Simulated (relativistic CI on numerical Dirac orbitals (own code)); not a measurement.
## Energy levels of Po⁷⁴⁺

Method of calculation: Dirac-Coulomb-Breit CI, separate exchange-only KLI orbitals for each configuration, model QED, unscaled Slater integrals (own radial code, finite nucleus).

Configuration list (outside the closed core 1s2): 2s2 2p6, 2s2 2p5 3s, 2s2 2p5 3p, 2s2 2p5 3d, 2s 2p6 3s, 2s 2p6 3p, 2s 2p6 3d, 2s2 2p5 4s, 2s2 2p5 4p, 2s2 2p5 4d, 2s2 2p5 4f, 2s2 2p4 3s2, 2s2 2p4 3s 3p, 2s2 2p4 3s 3d, 2s 2p6 4s, 2s2 2p4 3p2. Levels of other configurations are missing.

| No. | Configuration | Term | J | E (10³ cm⁻¹) | % | Landé g |
| --- | --- | --- | --- | --- | --- | --- |
| 1 | 2s2 2p6 | 1S | 0 | 0 | 100 |  |
| 2 | 2s2 2p5 3s | 3P° | 2 | 86698 | 100 | 1.460 |
| 3 | 2s2 2p5 3s | 1P° | 1 | 86781 | 66 | 1.117 |
| 4 | 2s2 2p5 3p | 3P | 1 | 88179 | 50 | 1.461 |
| 5 | 2s2 2p5 3p | 3D | 2 | 88187 | 50 | 1.125 |
| 6 | 2s2 2p5 3p | 3D | 3 | 93792 | 100 | 1.301 |
| 7 | 2s2 2p5 3p | 1P | 1 | 93799 | 56 | 1.292 |
| 8 | 2s2 2p5 3p | 3P | 2 | 93920 | 67 | 1.301 |
| 9 | 2s2 2p5 3p | 1S | 0 | 94477 | 64 |  |
| 10 | 2s2 2p5 3d | 3P° | 0 | 95304 | 100 |  |
| 11 | 2s2 2p5 3d | 3F° | 3 | 95390 | 54 | 1.035 |
| 12 | 2s2 2p5 3d | 3P° | 1 | 95398 | 62 | 1.104 |
| 13 | 2s2 2p5 3d | 3D° | 2 | 95476 | 54 | 1.041 |
| 14 | 2s2 2p5 3d | 3F° | 4 | 96615 | 100 | 1.222 |
| 15 | 2s2 2p5 3d | 1D° | 2 | 96688 | 48 | 1.185 |
| 16 | 2s2 2p5 3d | 3D° | 3 | 96782 | 71 | 1.212 |
| 17 | 2s2 2p5 3d | 1P° | 1 | 97048 | 63 | 1.035 |
| 18 | 2s2 2p5 3s | 3P° | 0 | 106969 | 100 |  |
| 19 | 2s2 2p5 3s | 3P° | 1 | 106996 | 66 | 1.287 |
| 20 | 2s2 2p5 3p | 3D | 1 | 108393 | 74 | 0.620 |
| 21 | 2s2 2p5 3p | 3P | 0 | 108884 | 64 |  |
| 22 | 2s 2p6 3s | 3S | 1 | 111748 | 99 | 1.950 |
| 23 | 2s 2p6 3s | 1S | 0 | 112112 | 100 |  |
| 24 | 2s 2p6 3p | 3P° | 1 | 113267 | 67 | 1.288 |
| 25 | 2s 2p6 3p | 3P° | 0 | 113277 | 100 |  |
| 26 | 2s2 2p5 3p | 3D | 2 | 114103 | 50 | 1.136 |
| 27 | 2s2 2p5 3p | 3P | 1 | 114117 | 50 | 1.495 |
| 28 | 2s2 2p5 3d | 3F° | 2 | 115662 | 74 | 0.736 |
| 29 | 2s2 2p5 3d | 3D° | 1 | 115878 | 49 | 0.828 |
| 30 | 2s2 2p5 3d | 3P° | 2 | 116954 | 47 | 1.278 |

Energies count from the lowest computed level; ° marks odd parity.

The mean weight of the leading LS term, summed over parents, in these 30 levels is 71 %, and that of the leading jj configuration (from the same eigenvectors) 100 %, so the LS labels are nominal.

At this charge energies of transitions that change n are usually good to better than 1 %, and those within a shell (Δn = 0) to a few per cent.

LS names give the leading component of a level, which can be under half, so a name can repeat, a term be missing and a line seem to break the LS rules.

The run behind this took 0.62 s of wall time on one thread (processor not recorded).
